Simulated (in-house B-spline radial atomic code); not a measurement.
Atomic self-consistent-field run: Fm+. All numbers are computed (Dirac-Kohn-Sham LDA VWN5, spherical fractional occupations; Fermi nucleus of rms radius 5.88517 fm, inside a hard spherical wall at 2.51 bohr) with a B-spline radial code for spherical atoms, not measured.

Command:
```bash
python run_scf.py task.json out
```
Settings (nuclear radius in fm, mass in u):
```
Z                100
configuration    [Rn] 5f12 7s1
hamiltonian      dirac
method           lda,vwn
spin_polarised   False
nucleus          fermi
rms_radius       5.88517
atomic_mass      257.09511
speed_of_light   137.035999084
wall_radius      2.51
```

Output (hartree, bohr):
```
 radial grid: 58 intervals, B-splines of order 8, outer radius 2.51 bohr

 iter        energy (Eh)    residual
    1      -34855.018101    2.28e+00
    2      -34855.814041    3.64e-01
    3      -34858.711880    6.53e-02
    4      -34858.844082    3.47e-02
    5      -34858.841249    1.87e-02
    6      -34858.847385    8.21e-03
    7      -34858.850091    8.15e-04
    8      -34858.850115    3.16e-05
    9      -34858.850116    6.52e-07

 total energy                    -34858.85012
 kinetic                           44876.6398
 electron-nucleus                 -92125.7486
 Hartree                           12936.0222
 exchange-correlation               -545.7636

 first-order corrections (not in the total)
   Gaunt                            57.2633
   retardation                      -5.9743
   frequency dependence             -1.4909
   self-energy                      49.2300
   Uehling                         -14.0872
   Wichmann-Kroll                    0.8181

 orbital      occ     eigenvalue          <r>       <r^2>       <1/r>       <r^4>     <1/r^2>       r_max    small
 1s1/2      2.000     -5218.7931    0.0120159 0.000205443     143.288 1.24479e-07     60349.4    0.006928  1.55e-01
 2s1/2      2.000     -1006.3356    0.0495098  0.00298045     36.9917 1.61172e-05     10419.1     0.04257  3.72e-02
 2p1/2      2.000      -975.0323    0.0395174  0.00200581     37.0789 8.91513e-06     3463.71     0.02952  3.75e-02
 2p3/2      4.000      -760.4200    0.0508971  0.00316082     25.1141 1.96892e-05     869.576     0.03956  3.05e-02
 3s1/2      2.000      -259.8967     0.129495   0.0193673     13.3119 0.000572507     2503.79      0.1208  1.29e-02
 3p1/2      2.000      -245.1776     0.120881   0.0171988     13.2506 0.000475583     871.096      0.1111  1.29e-02
 3p3/2      4.000      -194.6658     0.141237   0.0232223     10.0686 0.000844543     222.018      0.1308  1.08e-02
 3d3/2      4.000      -171.3401     0.121143   0.0172291     9.97587 0.000522376     126.018     0.09982  1.07e-02
 3d5/2      6.000      -161.6257     0.126993   0.0188054     9.39491 0.000611731     108.656      0.1049  1.03e-02
 4s1/2      2.000       -68.5967     0.279404   0.0883301     5.71387   0.0111681     706.253      0.2678  4.84e-03
 4p1/2      2.000       -61.7161     0.276122   0.0869945     5.61329   0.0110857     244.039      0.2627  4.75e-03
 4p3/2      4.000       -48.0006     0.315083    0.112792     4.51921   0.0184578     63.1442      0.3001  3.95e-03
 4d3/2      4.000       -37.0860     0.308653    0.109748     4.34906   0.0184322     34.6415      0.2866  3.73e-03
 4d5/2      6.000       -34.6508     0.319802    0.117578     4.14336   0.0210741     29.9295      0.2969  3.55e-03
 5s1/2      2.000       -15.1385     0.568072    0.361237     2.59612    0.182608     196.452      0.5444  1.69e-03
 5p1/2      2.000       -12.2860     0.584889    0.384723     2.48559    0.210797     65.2486       0.555  1.58e-03
 5p3/2      4.000        -8.7314     0.668276    0.502015      2.0612    0.360552     16.9857        0.63  1.27e-03
 4f5/2      6.000       -20.2507     0.302468    0.106359     3.90628   0.0196253     18.4013      0.2474  3.21e-03
 4f7/2      8.000       -19.5745     0.307788    0.109978     3.82926     0.02091     17.6012      0.2519  3.13e-03
 5d3/2      4.000        -4.5627     0.733924    0.613134     1.83507    0.569034     8.26792      0.6676  1.05e-03
 5d5/2      6.000        -4.0440     0.763442    0.663517     1.74938    0.667863     7.08881      0.6915  9.75e-04
 6s1/2      2.000        -1.6199      1.23731     1.68539     1.07517     3.77184     38.6335       1.158  4.01e-04
 6p1/2      2.000        -0.7516      1.31818     1.90271    0.990936     4.70634     11.7967        1.25  3.48e-04
 6p3/2      4.000        -0.1126       1.4373     2.24065    0.882188     6.27255      3.4798        1.43  3.04e-04
 5f5/2      5.143         0.4540      1.03344     1.23765     1.25171     2.42689     2.69443      0.8314  5.30e-04
 5f7/2      6.857         0.5270      1.05388     1.28351     1.22202     2.58132     2.54345      0.8501  5.08e-04
 7s1/2      1.000         2.4130      1.57393     2.78194    0.924913     10.0956     36.5711       1.905  4.59e-04
```

Run time, properties included: 0.94 s on 1 thread of Arm Neoverse V1, on a shared host.

For the Dirac Hamiltonian the kinetic term is c α·p + (β - 1)c².
